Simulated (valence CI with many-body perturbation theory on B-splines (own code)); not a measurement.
# E1 line list for Rn80+

Level of theory: configuration interaction combined with many-body perturbation theory (CI+MBPT): four valence electrons over a frozen Dirac-Fock core [He], a basis of 11 s, 11 p, 9 d, 7 f, 5 g, 2 h, 1 i functions for each j, with the one-electron correlation potential Σ1, the two-electron term Σ2, the three-electron term Σ3, Breit, model QED; selected CI, second order for the rest (own B-spline code, finite nucleus).

No measured spectrum was set against this ion. As an estimate, large intervals hold to a few tenths of a per cent, small ones and those within an open d or f shell to about a per cent.

Lines 151 to 200 of 227 in falling wavelength, among levels below 1428.1 Ry, chosen from the strongest by gf and those to the six lowest levels. Wavelengths and rates use the calculated energies. Electric multipoles are in the length gauge, E1 and E2 with the static RPA response of the core. Weak lines are less certain than strong ones. Lines between different terms over intervals too small for the method are left out, as are lines whose strength nearly cancels. The highest levels of a list are the least certain.

Levels are named by their leading jj configuration (3d3/2^4 stands for four electrons in 3d with j = 3/2), which in mixed levels can hold well under half, so a name can repeat and another be missing. Letters in brackets count levels of one name in rising energy.

```tsv
λ vac (Å)	Upper	Lower	A (s⁻¹)	S (a.u.) with core polarisation	S without
0.8342	(2s 2p1/2 2p3/2 3s) J=2 [b]	(2s 2p1/2^2 2p3/2) J=1	1.28e+13	1.83e-05	1.82e-05
0.8324	(2s 2p1/2 2p3/2 3s) J=2 [a]	(2s 2p1/2^2 2p3/2) J=2	6.20e+13	8.83e-05	8.81e-05
0.8304	(2s 2p1/2 2p3/2 3s) J=1 [a]	(2s 2p1/2^2 2p3/2) J=2	8.68e+13	7.36e-05	7.34e-05
0.8303	(2s 2p1/2 2p3/2 3s) J=0	(2s 2p1/2^2 2p3/2) J=1	1.06e+14	2.99e-05	2.99e-05
0.8303	(2s 2p1/2 2p3/2 3s) J=1 [b]	(2s 2p1/2^2 2p3/2) J=1	9.29e+13	7.87e-05	7.85e-05
0.8301	(2s 2p1/2 2p3/2 3s) J=3	(2s 2p1/2^2 2p3/2) J=2	1.08e+14	2.13e-04	2.13e-04
0.8297	(2s 2p1/2 2p3/2 3s) J=1 [c]	(2s 2p1/2^2 2p3/2) J=1	1.79e+13	1.52e-05	1.51e-05
0.8296	(2s 2p1/2 2p3/2 3s) J=2 [c]	(2s 2p1/2^2 2p3/2) J=1	8.07e+13	1.14e-04	1.13e-04
0.8287	(2s^2 2p1/2 3s) J=1	(2s^2 2p1/2^2) J=0	9.80e+13	8.26e-05	8.24e-05
0.8282	(2s 2p1/2 2p3/2 3s) J=2 [b]	(2s 2p1/2^2 2p3/2) J=2	4.39e+13	6.15e-05	6.13e-05
0.8261	(2s^2 2p3/2 3s) J=2	(2s^2 2p1/2 2p3/2) J=2	6.51e+13	9.06e-05	9.03e-05
0.8254	(2s^2 2p3/2 3s) J=1	(2s^2 2p1/2 2p3/2) J=2	1.04e+14	8.69e-05	8.67e-05
0.8251	(2s^2 2p3/2 3s) J=2	(2s^2 2p1/2 2p3/2) J=1	5.77e+13	7.99e-05	7.97e-05
0.8245	(2s^2 2p3/2 3s) J=1	(2s^2 2p1/2 2p3/2) J=1	2.45e+13	2.04e-05	2.03e-05
0.8058	(2s 2p1/2 2p3/2 3p1/2) J=1 [a]	(2s^2 2p1/2 2p3/2) J=2	9.46e+13	7.33e-05	7.32e-05
0.8049	(2s 2p1/2 2p3/2 3p1/2) J=1 [a]	(2s^2 2p1/2 2p3/2) J=1	2.69e+14	2.08e-04	2.08e-04
0.8043	(2s 2p1/2 2p3/2 3p1/2) J=2 [a]	(2s^2 2p1/2 2p3/2) J=1	6.76e+14	8.68e-04	8.68e-04
0.8038	(2p1/2^2 2p3/2 3p1/2) J=1	(2s 2p1/2^2 2p3/2) J=1	2.65e+14	2.04e-04	2.04e-04
0.8038	(2p1/2^2 2p3/2 3p1/2) J=2	(2s 2p1/2^2 2p3/2) J=1	7.72e+14	9.90e-04	9.89e-04
0.8035	(2s 2p1/2 2p3/2 3p1/2) J=3	(2s^2 2p1/2 2p3/2) J=2	9.70e+14	1.74e-03	1.74e-03
0.8029	(2s 2p1/2^2 3p1/2) J=1	(2s^2 2p1/2^2) J=0	1.02e+15	7.83e-04	7.83e-04
0.8007	(2s 2p1/2 2p3/2 3p1/2) J=2 [b]	(2s^2 2p1/2 2p3/2) J=2	5.67e+14	7.18e-04	7.18e-04
0.8000	(2s^2 2p3/2 3p3/2) J=1	(2s 2p1/2^2 2p3/2) J=1	7.52e+12	5.70e-06	5.69e-06
0.7998	(2s 2p1/2 2p3/2 3p1/2) J=2 [b]	(2s^2 2p1/2 2p3/2) J=1	1.01e+14	1.27e-04	1.27e-04
0.7987	(2s 2p1/2 2p3/2 3p1/2) J=1 [b]	(2s^2 2p1/2 2p3/2) J=2	2.78e+14	2.10e-04	2.10e-04
0.7986	(2s 2p1/2 2p3/2 3p1/2) J=2 [c]	(2s^2 2p1/2 2p3/2) J=2	3.92e+14	4.92e-04	4.92e-04
0.7982	(2p1/2^2 2p3/2 3p1/2) J=1	(2s 2p1/2^2 2p3/2) J=2	1.32e+15	9.91e-04	9.91e-04
0.7982	(2p1/2^2 2p3/2 3p1/2) J=2	(2s 2p1/2^2 2p3/2) J=2	8.01e+14	1.01e-03	1.00e-03
0.7981	(2s^2 2p3/2 3p3/2) J=2	(2s 2p1/2^2 2p3/2) J=1	4.83e+12	6.05e-06	6.05e-06
0.7979	(2s 2p1/2 2p3/2 3p1/2) J=0	(2s^2 2p1/2 2p3/2) J=1	9.66e+14	2.42e-04	2.42e-04
0.7978	(2s 2p1/2 2p3/2 3p1/2) J=1 [b]	(2s^2 2p1/2 2p3/2) J=1	6.03e+14	4.53e-04	4.53e-04
0.7977	(2s 2p1/2 2p3/2 3p1/2) J=2 [c]	(2s^2 2p1/2 2p3/2) J=1	1.65e+14	2.07e-04	2.07e-04
0.7953	(2s 2p1/2 2p3/2 3p1/2) J=1 [c]	(2s^2 2p1/2 2p3/2) J=2	5.42e+14	4.04e-04	4.04e-04
0.7945	(2s^2 2p3/2 3p3/2) J=3	(2s 2p1/2^2 2p3/2) J=2	8.10e+12	1.40e-05	1.40e-05
0.7944	(2s 2p1/2 2p3/2 3p1/2) J=1 [c]	(2s^2 2p1/2 2p3/2) J=1	9.89e+13	7.34e-05	7.34e-05
0.7925	(2s^2 2p3/2 3p3/2) J=2	(2s 2p1/2^2 2p3/2) J=2	4.23e+12	5.20e-06	5.19e-06
0.7818	(2s 2p1/2 2p3/2 3d3/2) J=2 [a]	(2s 2p1/2^2 2p3/2) J=1	2.25e+13	2.65e-05	2.65e-05
0.7765	(2s 2p1/2 2p3/2 3d3/2) J=2 [a]	(2s 2p1/2^2 2p3/2) J=2	5.64e+14	6.52e-04	6.53e-04
0.7762	(2s 2p1/2 2p3/2 3d3/2) J=1 [a]	(2s 2p1/2^2 2p3/2) J=2	1.94e+14	1.35e-04	1.35e-04
0.7759	(2s 2p1/2 2p3/2 3d3/2) J=3 [a]	(2s 2p1/2^2 2p3/2) J=2	7.36e+14	1.19e-03	1.19e-03
0.7748	(2s 2p1/2 2p3/2 3d3/2) J=1 [c]	(2s 2p1/2^2 2p3/2) J=1	4.70e+14	3.23e-04	3.24e-04
0.7738	(2s 2p1/2 2p3/2 3d3/2) J=3 [b]	(2s 2p1/2^2 2p3/2) J=2	3.01e+15	4.82e-03	4.82e-03
0.7738	(2s 2p1/2 2p3/2 3d3/2) J=2 [d]	(2s 2p1/2^2 2p3/2) J=1	3.68e+15	4.21e-03	4.22e-03
0.7738	(2s 2p1/2 2p3/2 3d3/2) J=1 [d]	(2s 2p1/2^2 2p3/2) J=1	3.32e+15	2.28e-03	2.28e-03
0.7734	(2s 2p1/2 2p3/2 3d3/2) J=2 [b]	(2s 2p1/2^2 2p3/2) J=2	3.16e+15	3.61e-03	3.61e-03
0.7732	(2s 2p1/2 2p3/2 3d3/2) J=0 [b]	(2s 2p1/2^2 2p3/2) J=1	3.86e+15	8.81e-04	8.81e-04
0.7728	(2s 2p1/2 2p3/2 3d3/2) J=1 [b]	(2s 2p1/2^2 2p3/2) J=2	3.48e+15	2.38e-03	2.38e-03
0.7724	(2s^2 2p1/2 3d3/2) J=1	(2s^2 2p1/2^2) J=0	3.82e+15	2.61e-03	2.61e-03
0.7707	(2s^2 2p3/2 3d3/2) J=2	(2s^2 2p1/2 2p3/2) J=2	1.46e+15	1.65e-03	1.65e-03
0.7702	(2s^2 2p3/2 3d3/2) J=3	(2s^2 2p1/2 2p3/2) J=2	2.86e+15	4.51e-03	4.51e-03
```

Cost: the calculation behind this took 3.4 min of wall time on one thread of Arm Neoverse V2. The host was shared with other jobs, which can slow a run.
